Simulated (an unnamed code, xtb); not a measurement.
# Ranking isomers of C3H6N2SSi

3 gas-phase structures of C3H6N2SSi, from a drawn sample of its isomers (lower ones may exist). Each was relaxed with GFN2-xTB:

A. `[SiH3]c1cn(S)cn1`, a singlet
B. `[SiH3]c1cncn1S`, a singlet
C. `[SiH3]c1nccn1S`, a singlet

**Question.** Estimate their order in r2SCAN-D4/def2-SVP energy at these geometries, lowest first.

**Answer.** Calculated order at r2SCAN-D4/def2-SVP: B (0.0), C (2.2), A (2.5) kcal/mol. Less than 1 kcal/mol parts C and A, so the order within that pair means little.

Energies above the lowest of each column, in kcal/mol; the last columns are at PBE0-D3(BJ)/def2-SVP geometries:

| structure | GFN2-xTB | HF/STO-3G | r2SCAN-D4/def2-SVP | PBE0-D3(BJ)/def2-SVP | CCSD(T)/def2-SVP + ΔMP2/def2-TZVPP |
| --- | --- | --- | --- | --- | --- |
| B | 0.0 | 0.1 | 0.0 | 0.0 | 0.0 |
| C | 0.7 | 0.0 | 2.2 | 2.3 | 2.2 |
| A | 2.6 | 0.2 | 2.5 | 2.8 | 2.1 |

Every level run on B puts it lowest or level with the lowest. CCSD(T)/def2-SVP + ΔMP2/def2-TZVPP orders those it was run on as B (0.0), A (2.1), C (2.2) kcal/mol. Less than 1 kcal/mol parts A and C, so the order within that pair means little. Flexible structures stand in one conformer each, not always the lowest. ΔMP2 is the change of the MP2 energy from the smaller to the larger basis.

Programs: unnamed code, xtb 6.7.1.

Wall-clock times with 13 atoms in the input: unnamed code (15 runs), 0.28 to 39 s each. They ran on 2 threads of Arm Neoverse V2. The times give a sense of scale. The hosts were shared, and the unnamed code was a development build.
